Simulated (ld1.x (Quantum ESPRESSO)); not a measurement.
**Pseudopotential generation for Ta (Z = 73): TM, PW91, scalar-relativistic.**

* Element: Ta (Z = 73)
* Generator: ld1.x (Quantum ESPRESSO) 7.5
* Type: norm-conserving Troullier–Martins (Kleinman–Bylander form)
* Functional: PW91
* Relativity: scalar-relativistic
* Frozen core: [Kr] 4d10
* Valence charge: 27
* Reference configuration: 4f14 5s2 5p6 5d3 6s1 6p0 (charge +1)
* Partial waves: 5s (bound): rc 1.30 bohr; 5p (bound): rc 2.10 bohr; 4f (bound): rc 0.75 bohr; 5d (bound): rc 2.75 bohr
* Local potential: the d channel
* Core correction: Bessel-smoothed model core inside 0.50 bohr

Occupied shells without a wave of their own: 6s. They enter only through the test configuration that unscreens the potential, and ld1.x also counts them in the model core charge.

All-electron outer shells of the reference configuration (PW91, scalar-relativistic, ld1.x):

```json
{"shell": "4p", "level (eV)": "-408.18", "outermost node (bohr)": "0.24", "outermost maximum (bohr)": "0.45"}
{"shell": "4d", "level (eV)": "-229.46", "outermost node (bohr)": "0.22", "outermost maximum (bohr)": "0.46"}
{"shell": "5s", "level (eV)": "-80.29", "outermost node (bohr)": "0.54", "outermost maximum (bohr)": "0.98"}
{"shell": "5p", "level (eV)": "-46.69", "outermost node (bohr)": "0.58", "outermost maximum (bohr)": "1.13"}
{"shell": "4f", "level (eV)": "-31.98", "outermost node (bohr)": "–", "outermost maximum (bohr)": "0.44"}
{"shell": "6s", "level (eV)": "-11.68", "outermost node (bohr)": "1.32", "outermost maximum (bohr)": "2.68"}
{"shell": "5d", "level (eV)": "-10.56", "outermost node (bohr)": "0.65", "outermost maximum (bohr)": "1.56"}
{"shell": "6p", "level (eV)": "-6.67", "outermost node (bohr)": "1.58", "outermost maximum (bohr)": "3.48"}
```

Task: Does the generator finish with these settings?

Result: No. ld1.x (Quantum ESPRESSO) 7.5 stopped with "run_pseudo: Errors in PS-KS equation": the pseudo-atom solver did not find the valence states with the expected number of nodes, which is the usual sign of a ghost state. Before that it printed "Warning: n=2, l=0 expected 1 nodes, found 2".

Time and hardware: the run behind this lasted 0.71 s of wall time on one thread (processor not recorded).
